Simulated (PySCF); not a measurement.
Compound: C5H3O3 (doublet state).
Atom-mapped SMILES: `[O:1][C:2](=[O:3])[c:4]1[cH:5][cH:6][cH:7][o:8]1` (hydrogens: H9 on C5; H10 on C6; H11 on C7)

Level of theory: PySCF, PBE0-D3(BJ)/def2-SVP geometry optimisation, gas phase.

Question: What internal coordinates does the optimisation give?

Answer: 
```csv
bond,length (pm),order
"O1–C2, C2=O3",125.4,single/double
C2–C4,145.3,single
C4–C5,137.1,aromatic
C5–C6,142.1,aromatic
C6–C7,136.9,aromatic
C7–O8,133.8,aromatic
C4–O8,135.1,aromatic
C5–H9,108.8,single
C6–H10,108.8,single
C7–H11,108.7,single
```

Bonds in one row agree within 1 pm and their mean is given. Orders are formal, as drawn. A selection of angles:
```csv
angle,degrees
O1–C2–O3,112.2
O1–C2–C4,124.4
C2–C4–C5,131.1
C2–C4–O8,118.4
C5–C4–O8,110.5
C4–C5–C6,105.7
C4–C5–H9,126.0
C6–C5–H9,128.3
C5–C6–C7,105.8
C5–C6–H10,127.6
C7–C6–H10,126.6
C6–C7–O8,110.9
C6–C7–H11,133.0
O8–C7–H11,116.1
C4–O8–C7,107.2
```

Torsions: O1–C2–C4–C5 180° (antiperiplanar).

The 8 heavy atoms lie in one plane (0.003 Å rms). The 5-membered ring C4–C5–C6–C7–O8 has internal angles of 105.7° to 110.9° (sum 540°, against 540° for a flat polygon); it is planar, 0.00 Å rms from its mean plane, widest ring torsion 0°. O8 (oxygen bonded to 2 C) is bent (angle 107.2°). C4 (carbon bonded to 2 C and O) is planar (angles 131.1°, 118.4° and 110.5°, sum 360.0°, 0.00 Å off the plane of its three neighbours). C2 (carbon bonded to C and 2 O) is planar (angles 124.4°, 123.5° and 112.2°, sum 360.0°, 0.00 Å off the plane of its three neighbours). The 4 C–C bonds span 1.369 Å (C6–C7, aromatic) to 1.453 Å (C2–C4, drawn single), a spread of 0.084 Å. C7 (carbon bonded to C, O and H) is planar (angles 133.0°, 116.1° and 110.9°, sum 360.0°, 0.00 Å off the plane of its three neighbours).

Point group: Cs (every atom within 0.08 Å of its image). Whether it is a minimum is left open (no frequencies). ⟨S²⟩ = 0.757 (exact for a doublet: 0.75).

The PBE0-D3(BJ)/def2-SVP geometry optimisation behind this (11 atoms in its input) took 10 min (wall time) on one thread (processor not recorded).
